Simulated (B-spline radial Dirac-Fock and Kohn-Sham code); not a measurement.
Ionisation of each subshell: Rn⁶⁰⁺

System: Rn⁶⁰⁺, configuration [Ar] 3d8; nuclear rms radius 5.6915 fm (A = 222).

Input file task.json (cfg lists n, l and occupation; rrms is the nuclear radius in fm):

```json
{"items": [{
  "Z": 86,
  "q": 60,
  "cfg": [[1, 0, 2], [2, 0, 2], [2, 1, 6], [3, 0, 2], [3, 1, 6], [3, 2, 8]],
  "A": 222,
  "rrms": 5.6915,
  "do": ["binding"]
}]}
```

Launch: `python xray_run.py task.json out`

The computed values come from an atomic code on a B-spline grid: multi-electron Dirac-Fock with separately optimised hole states, Breit and Lamb-shift corrections added in first order. The model has no electron correlation. Energies are counted from the vacuum level.

All terms are in eV, carry their sign (relaxation lowers the binding energy) and add up to the binding energy; ⟨r⟩ is the mean radius of the orbital in the initial state.

```
subshell  −ε (Koopmans)  relaxation    Gaunt  retardation  self-energy  vacuum polarisation  binding energy  ⟨r⟩ (bohr)
      1s       102998.1      -51.96  -418.16        39.34      -261.51                59.39        102365.3       0.015
      2s        22012.5      -17.44   -50.30         3.78       -41.36                 8.94         21916.1       0.062
   2p1/2        21316.7      -21.70   -84.12         8.21        -2.60                 0.82         21217.3       0.051
   2p3/2        18540.4      -17.81   -55.19        12.46        -3.85                -0.25         18475.8       0.060
      3s         8058.7       -2.59   -11.55         1.00       -10.38                 2.20          8037.4       0.158
   3p1/2         7757.5       -3.24   -18.84         1.76        -1.03                 0.24          7736.4       0.148
   3p3/2         7078.8       -2.47   -12.35         2.96        -1.20                -0.06          7065.6       0.163
      3d         6551.1       -3.47    -7.58         1.11         0.26                -0.07          6541.4       0.145
```

For the deepest level, K (1s), the Breit terms make up -0.370 % of the binding energy, QED -0.197 % and orbital relaxation -0.051 %.

Spin-orbit splittings: 2p 2741.5 eV, 3p 670.8 eV.

Going to the tabulated ground configuration of the next ion removes an electron from M4,5 (3d), computed at 6541.4 eV. NIST lists 6476 ± 10 eV as the ionisation energy of this species (theoretical), -65.37 eV from the computed value. Where a p, d or f shell is open in either ion the computed value averages over both j values and all terms, while the table refers to the lowest levels; that difference holds spin-orbit splitting (largest in heavy or highly charged ions), term energies where several electrons share open shells, and correlation, and it can reach 10 % or more.
